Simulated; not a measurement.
Reading a saddle point

A first-order saddle point of C2H4BrCl, closed shell, PBE0-D4/def2-TZVP, with one imaginary mode of 1592i cm⁻¹:

```csv
atom,x (Å),y (Å),z (Å)
Br1,-2.3539,0.3555,-0.3439
C2,0.0442,-0.7845,-0.1166
H3,-0.3878,-1.4506,0.6182
H4,0.0007,-1.0751,-1.1577
C5,0.6808,0.3798,0.2944
Cl6,1.6193,1.3113,-0.8210
H7,0.9462,0.5207,1.3359
H8,-0.5495,0.7429,0.1907
```

Basis: def2-TZVPP and def2-QZVPP; cores frozen in the correlated methods. Filled d shells of the heavier atoms are correlated. The def2 sets are not built for correlating such inner shells, so the correlated values are less sure here. Extrapolation: Hartree–Fock as exp(−7.88 √X), correlation as X^−2.97.

(1) Which contacts change along the imaginary mode, and what lies on either side? (Judge from chemistry; the calculation decides.)

(2) Which side is lower, and how far does the saddle lie above each? (Judge from chemistry; the value comes from the calculation.)

T1 diagnostic: at most 0.021.

Results:

(1) Computed: The step is C₂H₄BrCl (ClCCBr) → C₂H₃Cl (C=CCl) + HBr, with the molecules in contact on both sides. Shortening one way: Br1–H8; lengthening the same way: Br1–C2, C5–H8.
```csv
pair,one side (Å),saddle (Å),other side (Å)
Br1–H8,3.01,1.92,1.43
Br1–C2,1.94,2.66,3.77
C5–H8,1.09,1.29,2.51
```

(2) Computed: The side with Br1–C2, C5–H8 short is lower by 0.811 eV; the saddle lies 2.791 eV above it and 1.981 eV above the other (CCSD(T) at an estimated basis limit (MP2 extrapolated from triple and quadruple zeta, plus CCSD(T) − MP2 in triple zeta); electronic energies).

For scale, one of the runs: CCSD(T)/def2-TZVPP, 208 basis functions, launched by `dft run in.yaml --threads 4 --pin off --events-out ev --progress --plain --max-ram 9574MiB`. Time: 94 s of wall clock on 4 CPU threads of a Oxide Virtual Turin-like; the host was shared. Peak host memory: 2.8 GiB.
